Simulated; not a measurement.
The numbers below are computed, except where a source is named.
All-electron atom: I4+ in [Kr] 4d10 5s2 5p1 (the NIST ground configuration). Code: a radial shooting solver on a logarithmic mesh with Libxc functionals. Model: Dirac Kohn-Sham, PBEsol, spin-unpolarised, spherical densities, finite nucleus; open shells fill j = l - 1/2 first; Fermi nuclear charge, rms radius 4.75 fm.

Normalised radial functions P(r) = r R(r) (large component), r in bohr:

r           4s1/2    4p3/2
0.001988   0.1152   0.0032
0.002673   0.1455   0.0056
0.003594   0.1811   0.0098
0.00487    0.2219   0.0172
0.006548   0.2627   0.0295
0.008803   0.2983   0.0496
0.01184    0.3177   0.0816
0.01591    0.3051   0.1307
0.02157    0.2377   0.2032
0.029      0.1013   0.2954
0.03898   -0.1049   0.3967
0.05241   -0.3403   0.4732
0.07047   -0.5050   0.4638
0.0955    -0.4511   0.2883
0.1284    -0.0904  -0.0702
0.1726     0.4518  -0.5016
0.2321     0.7812  -0.7263
0.3145     0.4647  -0.4393
0.4229    -0.4225   0.3178
0.5686    -1.2206   1.0696
0.7644    -1.3143   1.2819
1.028     -0.8209   0.9235
1.393     -0.2986   0.4119
1.873     -0.0627   0.1138
2.518     -0.0065   0.0170
3.385     -0.0003   0.0011
4.551     0.0000   0.0000
6.168     0.0000   0.0000
8.293     0.0000   0.0000
11.15     0.0000   0.0000

4s1/2: eigenvalue -225.08 eV, 3 radial nodes at r = 0.0339, 0.135, 0.372 bohr, <r> = 0.739 bohr, 90 % of the charge inside 1.07 bohr. 4p3/2: eigenvalue -168.78 eV, 2 radial nodes at r = 0.122, 0.378 bohr, <r> = 0.800 bohr, 90 % of the charge inside 1.17 bohr.

Cost: the calculation behind this took 0.12 s of wall time on one thread (processor not recorded).
